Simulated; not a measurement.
Reactions of `O[CH2][In]([OH])[Cl]`.

Calculated with an electronic-structure code (gas phase, PBE0-D4/def2-TZVP geometries, no zero-point term in ΔE). CBS: MP2 limit from def2 TZ/QZ plus the TZ coupled-cluster correction, frozen cores. This one scheme is used for every species. DFT in def2-TZVPP. B3LYP here is the variant with VWN-RPA as its local correlation; programs differ in this. Elements past krypton have def2 core potentials. For Br, Ga, Ge, In outer-core shells are correlated without core-valence functions, which leaves a few kJ/mol of doubt a bond. Scalar relativity is left out up to krypton. One conformer a species, not always the lowest.

| reaction | CCSD(T)/CBS(def2) (eV) |
| --- | --- |
| `O[CH2][In]([OH])[Cl]` + `C[N](C)[GeH3]` → `C[N](C)[In]([OH])[Cl]` + `O[CH2][GeH3]` | -0.05 |
| `O[CH2][In]([OH])[Cl]` + `NBO` → `OBNCO` + `[OH][InH][Cl]` | 0.19 |
| `O[CH2][In]([OH])[Cl]` + H₂ → `[CH3][In]([OH])[Cl]` + H₂O | -1.39 |
| `O[CH2][In]([OH])[Cl]` + H₂S → `[OH][In]([SH])[Cl]` + CH₃OH | ? |
| `O[CH2][In]([OH])[Cl]` + H₂O → `[OH][In]([OH])[Cl]` + CH₃OH | -0.40 |
| `O[CH2][In]([OH])[Cl]` + HBr → `[OH][In]([Cl])[Br]` + CH₃OH | -1.51 |
| `O[CH2][In]([OH])[Cl]` + `[OH][Ga]([OH])[OH]` → `[OH][In]([OH])[Cl]` + `O[CH2][Ga]([OH])[OH]` | 0.34 |
| `O[CH2][In]([OH])[Cl]` + HCl → `[OH][In]([Cl])[Cl]` + CH₃OH | ? |
| `O[CH2][In]([OH])[Cl]` + `[OH][GaH][O][SiH3]` → `O[CH2][InH][OH]` + `[OH][Ga]([Cl])[O][SiH3]` | ? |
| `O[CH2][In]([OH])[Cl]` + H₂ → `[OH][InH][Cl]` + CH₃OH | -0.46 |

Question: Fill in the missing values. (Best estimate.)

Answer: the program gave: `O[CH2][In]([OH])[Cl]` + H₂S → `[OH][In]([SH])[Cl]` + CH₃OH: -1.12 eV; `O[CH2][In]([OH])[Cl]` + HCl → `[OH][In]([Cl])[Cl]` + CH₃OH: -1.29 eV; `O[CH2][In]([OH])[Cl]` + `[OH][GaH][O][SiH3]` → `O[CH2][InH][OH]` + `[OH][Ga]([Cl])[O][SiH3]`: +0.19 eV.

Largest T1 diagnostic: 0.016, for `[OH][In]([OH])[Cl]`.

Wall-clock times of runs on species here (2 to 13 atoms): PBE0-D4/def2-TZVPP single point (23 runs), 0.05 to 6.5 s each on 2 to 4 threads, plus one NVIDIA H100 GPU for one of the runs; PBE0-D4/def2-TZVP vibrational analysis (18 runs), 0.15 s to 3.4 min each on 2 to 4 threads. They ran on various AMD EPYC, Arm Neoverse and Intel Xeon processors (where recorded). Some hosts and some GPUs were shared with other jobs. The program was a development build.
